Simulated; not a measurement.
Born–Oppenheimer molecular dynamics of F$_{3}$GeH$_{3}$O (8 atoms, charge 0, multiplicity 1). It starts at the highest image of a converged band, a first-order saddle point between two minima.

Method: RKS PBE0-D4/def2-SVP.

```yaml
ensemble: NVE (velocity Verlet)
time_step: 0.5 fs
steps_asked: 200
starting_velocities_drawn_for: 100 K
seed: 4665
```

Frames 2.5 fs apart, positions in Å, forces in eV/Å.

Velocities at 30 fs (Å/ps):

```
Ge -1.94 2.82 0.33
O -2.86 1.99 -6.42
H 13.13 16.64 -15.27
F -0.46 -2.47 3.04
H 2.04 1.69 -8.71
F 1.83 -0.64 2.96
F 6.78 -9.77 -0.81
H 16.48 -10.24 4.44
```

```xyz
8
Properties=species:S:1:pos:R:3:forces:R:3 time_fs=30 energy_less_start_eV=-0.239 T=409
Ge 0.085 -0.071 0.017 0.10 1.07 -0.30
O -0.027 -0.131 1.817 -0.24 0.12 -0.08
H -0.769 0.357 2.191 0.03 -0.01 0.07
F 1.705 0.205 -0.526 -0.17 -0.25 -0.01
H -0.558 1.249 -0.429 -0.16 -0.01 0.13
F -0.897 -1.241 -0.784 0.22 -0.24 0.08
F 1.112 -1.818 0.839 -0.04 -0.47 0.48
H 0.725 -1.485 1.667 0.26 -0.20 -0.37
8
Properties=species:S:1:pos:R:3:forces:R:3 time_fs=32.5 energy_less_start_eV=-0.271 T=450
Ge 0.080 -0.064 0.018 0.10 1.08 -0.50
O -0.034 -0.126 1.801 0.19 -0.22 -0.12
H -0.742 0.403 2.159 -0.36 0.28 0.32
F 1.703 0.199 -0.518 -0.14 -0.26 -0.02
H -0.558 1.253 -0.447 -0.16 -0.01 0.14
F -0.892 -1.243 -0.777 0.20 -0.28 0.04
F 1.129 -1.843 0.838 0.04 -0.46 0.31
H 0.774 -1.517 1.666 0.13 -0.14 -0.17
8
Properties=species:S:1:pos:R:3:forces:R:3 time_fs=35 energy_less_start_eV=-0.297 T=483
Ge 0.075 -0.056 0.018 0.02 1.10 -0.70
O -0.041 -0.122 1.784 -0.44 0.27 0.48
H -0.730 0.461 2.142 0.32 -0.26 -0.04
F 1.702 0.192 -0.511 -0.11 -0.25 -0.04
H -0.567 1.256 -0.457 -0.13 -0.01 0.12
F -0.886 -1.246 -0.769 0.19 -0.30 0.01
F 1.146 -1.870 0.837 0.32 -0.67 -0.41
H 0.829 -1.556 1.659 -0.18 0.13 0.58
8
Properties=species:S:1:pos:R:3:forces:R:3 time_fs=37.5 energy_less_start_eV=-0.322 T=515
Ge 0.070 -0.046 0.018 -0.03 0.98 -0.89
O -0.049 -0.117 1.770 -0.38 0.21 0.75
H -0.703 0.506 2.125 0.31 -0.28 -0.03
F 1.699 0.183 -0.503 -0.07 -0.21 -0.06
H -0.584 1.258 -0.460 -0.09 -0.01 0.09
F -0.880 -1.249 -0.761 0.20 -0.29 -0.02
F 1.164 -1.899 0.836 0.09 -0.38 0.14
H 0.877 -1.590 1.679 -0.02 -0.02 0.01
8
Properties=species:S:1:pos:R:3:forces:R:3 time_fs=40 energy_less_start_eV=-0.333 T=530
Ge 0.066 -0.036 0.017 -0.12 0.83 -1.01
O -0.059 -0.111 1.757 0.29 -0.47 0.62
H -0.662 0.538 2.109 -0.30 0.33 0.33
F 1.697 0.174 -0.496 -0.04 -0.17 -0.09
H -0.606 1.260 -0.457 -0.04 0.01 0.05
F -0.873 -1.254 -0.754 0.21 -0.26 -0.03
F 1.182 -1.928 0.835 -0.12 -0.10 0.75
H 0.923 -1.625 1.699 0.12 -0.18 -0.61
8
Properties=species:S:1:pos:R:3:forces:R:3 time_fs=42.5 energy_less_start_eV=-0.351 T=552
Ge 0.061 -0.025 0.015 -0.29 0.74 -1.04
O -0.067 -0.107 1.748 0.02 -0.17 0.96
H -0.632 0.585 2.109 0.03 -0.03 0.10
F 1.694 0.165 -0.489 0.00 -0.13 -0.13
H -0.630 1.263 -0.451 0.02 0.02 0.00
F -0.866 -1.260 -0.746 0.25 -0.22 -0.04
F 1.200 -1.959 0.836 0.10 -0.32 -0.07
H 0.974 -1.667 1.691 -0.12 0.11 0.22
8
Properties=species:S:1:pos:R:3:forces:R:3 time_fs=45 energy_less_start_eV=-0.354 T=557
Ge 0.056 -0.014 0.012 -0.42 0.60 -0.97
O -0.076 -0.103 1.742 -0.24 0.22 1.23
H -0.602 0.629 2.114 0.35 -0.48 -0.16
F 1.692 0.155 -0.483 0.03 -0.08 -0.16
H -0.653 1.266 -0.446 0.07 0.04 -0.05
F -0.857 -1.266 -0.739 0.28 -0.15 -0.04
F 1.218 -1.990 0.837 0.13 -0.35 -0.31
H 1.019 -1.704 1.693 -0.19 0.21 0.47
8
Properties=species:S:1:pos:R:3:forces:R:3 time_fs=47.5 energy_less_start_eV=-0.366 T=572
Ge 0.050 -0.002 0.009 -0.51 0.40 -0.79
O -0.085 -0.099 1.740 0.25 -0.42 0.78
H -0.555 0.650 2.113 -0.10 0.14 0.16
F 1.689 0.145 -0.477 0.05 -0.03 -0.18
H -0.671 1.272 -0.443 0.11 0.04 -0.08
F -0.848 -1.273 -0.732 0.30 -0.06 -0.03
F 1.237 -2.022 0.838 -0.12 0.04 0.73
H 1.054 -1.732 1.716 0.02 -0.11 -0.59
8
Properties=species:S:1:pos:R:3:forces:R:3 time_fs=50 energy_less_start_eV=-0.377 T=586
Ge 0.044 0.010 0.004 -0.57 0.24 -0.53
O -0.094 -0.096 1.741 0.35 -0.55 0.48
H -0.511 0.676 2.120 -0.16 0.27 0.22
F 1.687 0.135 -0.471 0.05 0.00 -0.19
H -0.684 1.281 -0.446 0.13 0.04 -0.11
F -0.838 -1.280 -0.725 0.31 0.02 -0.02
F 1.255 -2.054 0.840 -0.05 -0.04 0.37
H 1.088 -1.763 1.712 -0.06 0.02 -0.21
8
Properties=species:S:1:pos:R:3:forces:R:3 time_fs=52.5 energy_less_start_eV=-0.379 T=589
Ge 0.038 0.023 0.000 -0.59 0.10 -0.23
O -0.101 -0.095 1.744 0.00 0.22 0.58
H -0.474 0.715 2.137 0.22 -0.49 -0.18
F 1.685 0.125 -0.467 0.04 0.03 -0.19
H -0.688 1.291 -0.455 0.14 0.04 -0.12
F -0.827 -1.286 -0.717 0.31 0.10 -0.01
F 1.273 -2.087 0.843 0.09 -0.31 -0.49
H 1.119 -1.792 1.698 -0.21 0.31 0.66
8
Properties=species:S:1:pos:R:3:forces:R:3 time_fs=55 energy_less_start_eV=-0.391 T=605
Ge 0.031 0.035 -0.005 -0.51 -0.09 0.06
O -0.108 -0.094 1.750 0.16 -0.02 0.11
H -0.428 0.729 2.146 0.08 -0.21 -0.04
F 1.683 0.115 -0.462 0.00 0.06 -0.18
H -0.685 1.304 -0.470 0.12 0.03 -0.11
F -0.815 -1.293 -0.710 0.29 0.18 0.00
F 1.292 -2.120 0.846 -0.09 0.06 0.49
H 1.138 -1.806 1.712 -0.05 -0.02 -0.32
8
Properties=species:S:1:pos:R:3:forces:R:3 time_fs=57.5 energy_less_start_eV=-0.389 T=602
Ge 0.024 0.048 -0.010 -0.38 -0.24 0.32
O -0.115 -0.092 1.755 0.38 -0.61 -0.55
H -0.377 0.734 2.154 -0.14 0.44 0.29
F 1.681 0.105 -0.459 -0.06 0.09 -0.15
H -0.674 1.318 -0.493 0.09 0.02 -0.08
F -0.802 -1.299 -0.703 0.25 0.25 0.01
F 1.310 -2.153 0.849 -0.13 0.16 0.70
H 1.154 -1.820 1.712 -0.01 -0.10 -0.53
```

Of the whole run (100 fs, mean temperature of the second half 529 K): The conserved energy stayed within 0.022 meV per atom of its start (net change 0.0036 meV per atom), so the integration is sound. The kinetic energy rose, since the run started high on the potential surface and went downhill. It ends in pieces (F2GeH2O + FH), so much of that is their flight and rotation, not heat. A run of 0.1 ps of so small a system gives no equilibrium averages. The orbitals stay closed-shell, which can raise the energy where a bond breaks towards radicals; this wasn't checked here.

The run took 9.1 min on 2 threads of Arm Neoverse V1, with other jobs on the host, peak memory 0.24 GiB.
